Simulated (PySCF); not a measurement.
Levels of At⁶⁺ from EOM-EA-GCCSD

Reference: closed-shell At⁷⁺, [Xe] 4f14 5d10; one electron is added. Calculated with PySCF 2.14, two-component X2C-1e with screened spin-orbit coupling, x2c-TZVPPall-2c with one added diffuse shell each of s, p, d, f type (12s12p10d4f, 126 functions); frozen [Kr] 4d10 4f14; the 24 highest virtual spinors dropped; of the others 110 kept and the rest restored at second order. No Breit or QED terms. Binding energies in eV.

```tsv
level	Koopmans
6s1/2	84.962
6p1/2	71.582
6p3/2	66.307
6d3/2	48.742
6d5/2	47.999
5f7/2	47.181
5f5/2	47.177
7s1/2	44.618
```

(1) How does correlation move these levels?

For comparison, the ionisation energy of At⁶⁺ is 85.1 ± 2 eV (theoretical estimate listed by NIST; NIST Atomic Spectra Database, ionization energies).

The highest levels are limited by the diffuse functions of the basis.

Answers

(1) 6s1/2: second order 86.878, EOM-CCSD 86.679; 6p1/2: second order 73.108, EOM-CCSD 72.967; 6p3/2: second order 67.668, EOM-CCSD 67.554; 6d3/2: second order 49.485, EOM-CCSD 49.378; 6d5/2: second order 48.718, EOM-CCSD 48.639; 5f7/2: second order 47.426, EOM-CCSD 47.485; 5f5/2: second order 47.461, EOM-CCSD 47.528; 7s1/2: second order 45.254, EOM-CCSD 45.191.

Cost: the PySCF run behind this needed 88 s of wall time on 4 threads of Arm Neoverse V1. The host was shared, so the time is rough. Work shared with other runs, such as the integrals, isn't counted.
